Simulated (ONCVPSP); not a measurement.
## Transferability test, ONCV potential for No (Z = 102)

ONCVPSP 4.0.1 input, shortened (lines: element, Z, core and valence counts, functional; n l f; lmax; l rc ep ncon nbas qcut; lloc lpopt rc5 dvloc0; l nproj debl; icmod fcfact rcfact), PBEsol, scalar-relativistic:

```
  No 102.00   13    4  -116133      upf
    1    0    2.00
    2    0    2.00
    2    1    6.00
    3    0    2.00
    3    1    6.00
    3    2   10.00
    4    0    2.00
    4    1    6.00
    4    2   10.00
    4    3   14.00
    5    0    2.00
    5    1    6.00
    5    2   10.00
    5    3   14.00
    6    0    2.00
    6    1    6.00
    7    0    1.00
    3
    0    2.30    0.00    3    6    5.00
    1    1.85    0.00    4    8    6.60
    2    1.80    0.24    4    9    4.80
    3    0.95    0.00    4    9   13.20
    4    5    0.70    0.00
    0    2    0.70
    1    2    0.40
    2    2    2.70
    3    2    0.30
    0    0.00    0.00
```

In the p channel the program set the typed energies aside and used -1.203, 0.250 Ha. In the d channel the program set the typed energies aside and used 0.050, 2.750 Ha. In the f channel the program set the typed energies aside and used -0.472, 0.250 Ha.

Energies are relative to the spin-unpolarised reference configuration 5f14 6s2 6p6 7s1; without spin polarisation the order of configurations can differ from experiment. Not all tests gave a result: 1 of 4 tests not solved or not reliable.

```
valence configuration  charge  ΔE all-electron (eV)  error AE − PS (meV)
     5f14 6s2 6p6 7s0      +2                12.841                 -8.1
     5f13 6s2 6p6 7s0      +3                41.579                  +37
 5f14 6s2 6p6 7s1 7p1       0                -3.327                 +2.0
```

Note: ghosts flagged at negative energy: s at -815.4 eV, s at -11.9 eV, p at -573.1 eV, d at -177.7 eV; GHOST(+) flagged for p at 208.6 eV. A true bound ghost makes a file unfit for plane-wave use.

Timing: the ONCVPSP run behind this took 6.6 s (wall time) on one thread (processor not recorded).
